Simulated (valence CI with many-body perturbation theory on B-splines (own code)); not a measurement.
**Energy levels of Fr16+**

Level of theory: configuration interaction combined with many-body perturbation theory (CI+MBPT): three valence electrons over a frozen Dirac-Fock core [Xe] 4f14, radial functions for each j: 7 s, 7 p, 8 d, 6 f, 4 g, 1 h, with the one-electron correlation potential Σ1, the two-electron term Σ2, the three-electron term Σ3, Breit, model QED; selected CI, second order for the rest, scaled by the run's own slope (own B-spline code, finite nucleus).

No measured spectrum was set against this ion. As an estimate, terms of the open shell hold to 2 to 4 % of their energy, and close levels can change places. Excitations out of the core, of the other parity, are not computed and may begin above about 64.3 eV (a cautious bound); beyond it only levels of the ground parity were kept, without lifetimes.

Levels 1 to 35 of 35, with energies above the lowest level, (5d3/2^3) J=3/2. "Leading %" is the weight of the configuration and term that name the level; weights of strongly mixed levels are sums over their largest components and can fall short. In the jj column 3d3/2^4 stands for four electrons in 3d with j = 3/2. Lifetimes count E1, E2, E3, M1 and M2 decay at the calculated energies, and are blank where another channel may lead or the interval is too uncertain; long ones can be off by a factor of two.

| No. | Configuration | Term | J | E (eV) | Leading % | Second component | g | Lifetime | Leading jj |
| --- | --- | --- | --- | --- | --- | --- | --- | --- | --- |
| 1 | 5d3 | 4F | 3/2 | 0.00 | 56 | 32 % 5d3 2D | 0.649 |  | 5d3/2^3 (94 %) |
| 2 | 5d3 | 4F | 5/2 | 5.04 | 87 | 12 % 5d3 2D | 1.050 | 533 μs | 5d3/2^2 5d5/2 (97 %) |
| 3 | 5d3 | 4P | 3/2 | 6.30 | 41 | 30 % 5d3 2P | 1.242 | 618 μs | 5d3/2^2 5d5/2 (96 %) |
| 4 | 5d3 | 4F | 7/2 | 6.80 | 46 | 42 % 5d3 2G | 1.079 | 18.6 ms | 5d3/2^2 5d5/2 (90 %) |
| 5 | 5d3 | 2G | 9/2 | 7.10 | 43 | 40 % 5d3 2H | 1.069 | 7.81 s | 5d3/2^2 5d5/2 (97 %) |
| 6 | 5d3 | 4P | 1/2 | 7.18 | 62 | 38 % 5d3 2P | 1.909 | 1.65 ms | 5d3/2^2 5d5/2 (99 %) |
| 7 | 5d3 | 4P | 5/2 | 10.68 | 58 | 26 % 5d3 2D | 1.378 | 1.78 ms | 5d3/2^2 5d5/2 (79 %) |
| 8 | 5d3 | 4F | 7/2 | 11.95 | 52 | 44 % 5d3 2G | 1.079 | 244 μs | 5d3/2 5d5/2^2 (94 %) |
| 9 | 5d3 | 4F | 9/2 | 12.65 | 53 | 44 % 5d3 2H | 1.141 | 431 μs | 5d3/2 5d5/2^2 (93 %) |
| 10 | 5d3 | 4P | 3/2 | 13.52 | 41 | 40 % 5d3 2D | 1.146 | 179 μs | 5d3/2 5d5/2^2 (98 %) |
| 11 | 5d3 | 2P | 1/2 | 14.00 | 62 | 38 % 5d3 4P | 1.425 | 295 μs | 5d3/2 5d5/2^2 (99 %) |
| 12 | 5d3 | 2H | 11/2 | 14.50 | 100 |  | 1.090 | 948 μs | 5d3/2 5d5/2^2 (100 %) |
| 13 | 5d3 | 2D | 5/2 | 14.69 | 52 | 22 % 5d3 2F | 1.186 | 411 μs | 5d3/2 5d5/2^2 (79 %) |
| 14 | 5d3 | 2D | 5/2 | 15.68 | 44 | 41 % 5d3 2F | 1.107 | 553 μs | 5d3/2 5d5/2^2 (95 %) |
| 15 | 5d3 | 2F | 7/2 | 16.12 | 85 | 14 % 5d3 2G | 1.108 | 685 μs | 5d3/2 5d5/2^2 (96 %) |
| 16 | 5d3 | 2D | 3/2 | 18.96 | 54 | 36 % 5d3 2P | 1.035 | 236 μs | 5d3/2 5d5/2^2 (71 %) |
| 17 | 5d3 | 2G | 9/2 | 19.40 | 55 | 29 % 5d3 4F | 1.141 | 186 μs | 5d5/2^3 (96 %) |
| 18 | 5d3 | 2D | 3/2 | 22.26 | 70 | 21 % 5d3 2P | 0.987 | 178 μs | 5d5/2^3 (71 %) |
| 19 | 5d3 | 2D | 5/2 | 23.99 | 66 | 21 % 5d3 2F | 1.160 | 116 μs | 5d5/2^3 (90 %) |
| 20 | 5d2 6s | 4F | 3/2 | 81.01 | 81 | 17 % 5d2 6s 2D | 0.484 |  | 5d3/2^2 6s (97 %) |
| 21 | 5d2 6s | 4F | 5/2 | 81.67 | 46 | 31 % 5d2 6s 2F | 1.024 |  | 5d3/2^2 6s (97 %) |
| 22 | 5d2 6s | 4P | 1/2 | 85.15 | 64 | 21 % 5d2 6s 2S | 2.220 |  | 5d3/2^2 6s (94 %) |
| 23 | 5d2 6s | 4F | 7/2 | 87.32 | 86 | 13 % 5d2 6s 2F | 1.223 |  | 5d3/2 5d5/2 6s (99 %) |
| 24 | 5d2 6s | 4F | 5/2 | 87.84 | 51 | 39 % 5d2 6s 2F | 0.992 |  | 5d3/2 5d5/2 6s (97 %) |
| 25 | 5d2 6s | 4P | 3/2 | 89.30 | 76 | 15 % 5d2 6s 2D | 1.497 |  | 5d3/2 5d5/2 6s (99 %) |
| 26 | 5d2 6s | 4P | 5/2 | 89.34 | 49 | 25 % 5d2 6s 2F | 1.308 |  | 5d3/2 5d5/2 6s (99 %) |
| 27 | 5d2 6s | 2G | 9/2 | 89.63 | 51 | 49 % 5d2 6s 4F | 1.219 |  | 5d3/2 5d5/2 6s (90 %) |
| 28 | 5d2 6s | 2P | 3/2 | 90.21 | 47 | 27 % 5d2 6s 2D | 1.174 |  | 5d3/2 5d5/2 6s (96 %) |
| 29 | 5d2 6s | 2G | 7/2 | 90.36 | 63 | 34 % 5d2 6s 2F | 0.982 |  | 5d3/2 5d5/2 6s (97 %) |
| 30 | 5d2 6s | 2P | 1/2 | 90.77 | 75 | 23 % 5d2 6s 4P | 1.149 |  | 5d3/2 5d5/2 6s (97 %) |
| 31 | 5d2 6s | 4F | 9/2 | 95.03 | 51 | 49 % 5d2 6s 2G | 1.224 |  | 5d5/2^2 6s (90 %) |
| 32 | 5d2 6s | 2F | 7/2 | 95.93 | 53 | 35 % 5d2 6s 2G | 1.062 |  | 5d5/2^2 6s (96 %) |
| 33 | 5d2 6s | 2D | 5/2 | 96.30 | 50 | 44 % 5d2 6s 4P | 1.358 |  | 5d5/2^2 6s (99 %) |
| 34 | 5d2 6s | 2P | 3/2 | 97.07 | 50 | 40 % 5d2 6s 2D | 1.107 |  | 5d5/2^2 6s (98 %) |
| 35 | 5d2 6s | 2S | 1/2 | 101.24 | 78 | 13 % 5d2 6s 4P | 1.967 |  | 5d5/2^2 6s (95 %) |

The ionisation energy to 5d2 3F_2 of the next ion comes out as 350.07 eV (NIST: 349 ± 3 eV (theoretical)). All 35 levels together are meant to be complete up to 64.31 eV.

Time and hardware: the calculation behind this needed 1.7 min of wall time on one thread of Intel Xeon at 2.3 GHz. The host was shared with other jobs.
